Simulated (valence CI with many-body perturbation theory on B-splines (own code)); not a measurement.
Results of a calculation; reference values are marked as such.
# Sensitivity of CI+MBPT for Md⁹⁶⁺

Method: valence CI with perturbative core correlation (CI+MBPT): three valence electrons over a frozen Dirac-Fock core [He], radial functions for each j: 6 s, 6 p, 5 d, 3 f, 1 g, with the one-electron correlation potential Σ1 (screened to all orders), the two-electron term Σ2, the three-electron term Σ3, Breit, model QED; selected single and double excitations, second order for the rest, scaled by the run's own slope (own B-spline code, finite nucleus).

No measured spectrum was set against this ion. As an estimate, large intervals hold to a few tenths of a per cent, small ones and those within an open d or f shell to about a per cent.

The reference run has the lowest level (2s^2 2p1/2) J=1/2 and an ionisation energy of 40132.7 eV. Its largest variational space holds 3108 state functions.

Levels are named by their leading jj configuration (3d3/2^4 stands for four electrons in 3d with j = 3/2), which in mixed levels can hold well under half, so a name can repeat and another be missing. Letters in brackets count levels of one name in rising energy.

Changed runs:
A. logarithmic knot step 0.27 → 0.4
B. Breit term on → off; QED terms on → off
C. natural orbitals for correlation on → off
D. box radius (bohr) 0.60173 → 0.39 (bad on purpose)

Excitation energies of the reference run in eV, and shifts in cm⁻¹:

```tsv
Level	Reference	A	B	C	D
(2s 2p1/2^2) J=1/2	478	-136	-82500	+2513	+30
(2s^2 2p3/2) J=3/2	6541	-46	+619077	-7780	-25
(2s 2p1/2 2p3/2) J=3/2 [a]	6875	-168	+606944	-10299	-14
(2s 2p1/2 2p3/2) J=5/2	6916	-172	+864736	-9707	-40
(2s 2p1/2 2p3/2) J=3/2 [b]	7041	-173	+715324	-5611	-22
(2s 2p1/2 2p3/2) J=1/2	7044	-174	+598309	-6665	-6.0
(2p1/2^2 2p3/2) J=3/2	7525	-267	+586249	-2488	+10
(2s 2p3/2^2) J=5/2	13438	-206	+1362923	-15364	-53
(2s 2p3/2^2) J=1/2	13611	-207	+1118276	-9698	-10
(2s 2p3/2^2) J=3/2	13613	-209	+1252344	-10444	-40
(2p1/2 2p3/2^2) J=3/2	13983	-297	+1257289	-13278	-34
(2p1/2 2p3/2^2) J=5/2	14000	-297	+1477449	-11262	-59
Ionisation energy (eV)	40132.7	-0.0049	+118.7	-2.1	-0.0067
```

Timing: 5 timed runs behind this took 6.3 to 8.4 s of wall time each (median 7.5 s), on one thread of Intel Xeon Platinum 8259CL (Skylake/Cascade Lake). The hosts were shared with other jobs, which can slow a run.
